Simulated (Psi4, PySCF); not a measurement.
The PySCF input:
```python
from pyscf import gto, scf, dft

mol = gto.Mole()
mol.atom = '''
    B    -1.231683   -0.143552   -0.448305
    H    -1.756821   -0.547126    0.580141
    H    -1.614569    0.983356   -0.714177
    H    -1.477451   -0.891026   -1.381490
    O     1.108988    0.142075    0.677428
    C     0.355892    0.005992   -0.277062
'''
mol.basis = 'sto-3g'
mol.charge = -1
mol.spin = 1
mol.verbose = 4
mol.build()

mf = dft.UKS(mol)
mf.xc = 'b3lyp'
mf.grids.atom_grid = (99, 590)
mf.grids.prune = None
mf.kernel()
```

**Question.** Write the same job for Psi4.

**Answer.** One answer among several that fit: 
```
memory 2 GB

molecule mol {
-1 2
B    -1.231683   -0.143552   -0.448305
H    -1.756821   -0.547126    0.580141
H    -1.614569    0.983356   -0.714177
H    -1.477451   -0.891026   -1.381490
O     1.108988    0.142075    0.677428
C     0.355892    0.005992   -0.277062
}

set {
  basis sto-3g
  reference uks
  scf_type pk
  puream true
  d_convergence 1e-8
  dft_radial_points 99
  dft_spherical_points 590
}

energy('b3lyp')
print_variables()
```

Both were run: PySCF gave -138.021417 Eh and Psi4 -138.021417 Eh, 0.000 mEh apart.
